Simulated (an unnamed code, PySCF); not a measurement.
Input for PySCF:
```python
from pyscf import gto, scf, cc

mol = gto.M(
    atom='''
C     1.247020    0.221980    0.190729
C     0.032155   -0.279220   -0.356409
C    -1.275070    0.021593    0.120178
H     1.914255   -0.617450    0.440331
H     1.122607    0.886622    1.042594
H     1.838360    0.704933   -0.602505
H     0.109284   -0.948985   -1.211328
H    -1.814319   -0.913696    0.336031
H    -1.890215    0.408688   -0.706805
H    -1.304604    0.693774    0.974696
''',
    basis='sto-3g',
    charge=1,
    spin=0,
    verbose=4,
)

mf = scf.RHF(mol)
mf.kernel()

mycc = cc.CCSD(mf, frozen=3)
mycc.kernel()
et = mycc.ccsd_t()
print('E(CCSD(T)) = %.10f' % (mycc.e_tot + et))
```

Write the same job for the unnamed code.

This is not unique; one that fits is 
Unnamed-code input:
```yaml
crystal:
  periodic: [false, false, false]
  atoms:
    - {symbol: C, position_ang: [1.24701992, 0.22197963, 0.19072894]}
    - {symbol: C, position_ang: [0.03215475, -0.27921982, -0.35640899]}
    - {symbol: C, position_ang: [-1.27506950, 0.02159251, 0.12017772]}
    - {symbol: H, position_ang: [1.91425546, -0.61745011, 0.44033137]}
    - {symbol: H, position_ang: [1.12260656, 0.88662236, 1.04259355]}
    - {symbol: H, position_ang: [1.83835994, 0.70493350, -0.60250462]}
    - {symbol: H, position_ang: [0.10928443, -0.94898519, -1.21132822]}
    - {symbol: H, position_ang: [-1.81431902, -0.91369587, 0.33603075]}
    - {symbol: H, position_ang: [-1.89021454, 0.40868774, -0.70680523]}
    - {symbol: H, position_ang: [-1.30460378, 0.69377365, 0.97469641]}
basis:
  gaussian:
    orbitals: STO-3G
total_charge: 1
magnetization: {spin_polarized: false}
correlation: {method: ccsd_t, electrons: outside_noble_gas}
accuracy: high
```

Both were run: PySCF gave -116.217877 Eh and the unnamed code -116.217877 Eh, 0.000 mEh apart.
